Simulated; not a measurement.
Reaction (formal exchange of groups at a C–O bond): `C[O][Al]([CH3])[F]` + `[Cl][SnH]([Cl])[Cl]` → `[CH3][Sn]([Cl])([Cl])[Cl]` + `[CH3][Al]([OH])[F]`

Program: an electronic-structure code. Geometries: PBE0-D4/def2-TZVP. ΔE: electronic, gas phase. CCSD(T)/CBS adds triple-zeta CCSD(T) − MP2 to the extrapolated MP2 energy (def2 sets, frozen cores). DFT in def2-TZVPP. def2 core potentials past Kr. For Sn outer-core shells are correlated without core-valence functions, which leaves a few kJ/mol of doubt a bond. One conformer a species, not always the lowest.

```json
{"level": "PBE-D4", "ΔE (kJ/mol)": "-104.8"}
{"level": "BLYP", "ΔE (kJ/mol)": "-97.4"}
```

Task: What does CCSD(T)/CBS give? (An estimate is asked.)

Result: the program gave: -115.1 kJ/mol. The listed levels differ from it by 10.3, 17.7 kJ/mol.

Largest T1 diagnostic among the species: 0.012.

The D4 term adds −3.8 kJ/mol with B3LYP and −2.3 kJ/mol with PBE0; it sums over pairs of atoms, weighted by their polarisabilities, and B3LYP, whose exchange is more repulsive, gets the larger term. At CCSD(T), def2-SVP lies +31.2 kJ/mol from the extrapolated value and def2-TZVPP +5.2 kJ/mol. In def2-TZVPP, CCSD(T) changes the Hartree–Fock value by −21.8 kJ/mol (the triples alone add −2.8 kJ/mol) and MP2 changes it by −33.5 kJ/mol.

B3LYP here is the variant with VWN-RPA as its local correlation; programs differ in this.

CCSD(T)/CBS has its own doubt, a few kJ/mol and more with outer-core shells, so smaller differences from it don't rank the levels.

Wall times of runs on species here (5 to 11 atoms): PBE-D4/def2-TZVPP single point (4 runs), 1.4 to 2.5 s each; CCSD(T)/def2-SVP single point (4 runs), 1.8 to 5.5 s each; PBE0-D4/def2-TZVP relaxation (4 runs), 12 to 46 s each; PBE0-D4/def2-TZVP vibrational analysis (4 runs), 54 s to 2.9 min each. They ran on 2 to 4 threads of Arm Neoverse V2 or Intel Xeon Platinum 8488C (where recorded). Some hosts were shared with other jobs. The program was a development build.
